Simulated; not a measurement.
Program: an electronic-structure code.

input.yaml

```yaml
crystal:
  lattice:
    - [6.98, 0.0, 0.0]
    - [3.49, 4.935605, 0.0]
    - [0.0, 0.0, 19.403408]
  atoms:
    - { symbol: Li, position: [-0.25, 0.5, 0.0515373] }
    - { symbol: Li, position: [0.25, 0.5, 0.0515373] }
    - { symbol: Li, position: [-0.25, 1.0, 0.0515373] }
    - { symbol: Li, position: [0.25, 1.0, 0.0515373] }
    - { symbol: Li, position: [-0.01399769, -0.01289532, 0.17925276] }
    - { symbol: Li, position: [0.49589503, -0.00252431, 0.17899893] }
    - { symbol: Li, position: [-0.01216565, 0.48095284, 0.1737208] }
    - { symbol: Li, position: [0.51796837, 0.50865551, 0.15472274] }
    - { symbol: Li, position: [-0.28548873, 0.47599387, 0.29734906] }
    - { symbol: Li, position: [0.31882258, 0.48699809, 0.26197702] }
    - { symbol: Li, position: [-0.28273162, 0.9299923, 0.32812384] }
    - { symbol: Li, position: [0.17923437, 1.02931894, 0.3264576] }
    - { symbol: Li, position: [-0.058105, -0.00668222, 0.45205679] }
    - { symbol: Li, position: [0.44751704, -0.02294872, 0.45433823] }
    - { symbol: Li, position: [0.15135601, 0.4821719, 0.37193901] }
    - { symbol: Li, position: [0.49598943, 0.48453836, 0.4211921] }
    - { symbol: Si, position: [0.8464017, 0.48702959, 0.42406714] }
basis:
  ecutwfc: 420.0
kpoints:
  mp_grid: { grid: [4, 5, 1] }
hamiltonian:
  xc: pbesol
scf:
  occupations: { method: gaussian, width: 0.1 }
  lower_state_search: "off"
neb:
  images: 5
  f_tol: 0.03
  initial_path: idpp
  max_iterations: 19
  constraints: [{ sites: [0, 1, 2, 3] }]
  final_atoms:
    - { symbol: Li, position: [-0.25, 0.5, 0.0515373] }
    - { symbol: Li, position: [0.25, 0.5, 0.0515373] }
    - { symbol: Li, position: [-0.25, 1.0, 0.0515373] }
    - { symbol: Li, position: [0.25, 1.0, 0.0515373] }
    - { symbol: Li, position: [0.01796839, 0.00865548, 0.15472274] }
    - { symbol: Li, position: [0.48783437, -0.01904719, 0.1737208] }
    - { symbol: Li, position: [-0.00410495, 0.49747566, 0.17899893] }
    - { symbol: Li, position: [0.48600233, 0.48710465, 0.17925276] }
    - { symbol: Li, position: [-0.32076561, 0.52931891, 0.3264576] }
    - { symbol: Li, position: [0.2172684, 0.42999227, 0.32812384] }
    - { symbol: Li, position: [-0.34864397, 0.98217187, 0.37193901] }
    - { symbol: Li, position: [0.21451129, 0.97599384, 0.29734906] }
    - { symbol: Li, position: [-0.00401055, -0.01546167, 0.4211921] }
    - { symbol: Li, position: [0.65135603, -0.01782813, 0.37193901] }
    - { symbol: Li, position: [0.2172684, 0.42999227, 0.32812384] }
    - { symbol: Li, position: [0.44189502, 0.49331775, 0.45205679] }
    - { symbol: Si, position: [1.34640172, -0.01297044, 0.42406714] }
  order_check: false
```

Run as:

```bash
$ dft run input.yaml --threads 2 --pin off --max-ram 5120MiB --backend cpu --events-out ev --progress --plain --runs-dir out
```

Question: What happens?

Answer: The program refused the input.

```
Error: invalid value for `neb.final_atoms`: atoms 9 and 14 coincide, 0.00e0 Å apart — within crystal.symmetry.tolerance (1e-5 of a cell vector) on every axis, the bar that crystal.atoms meet: set the two apart
```
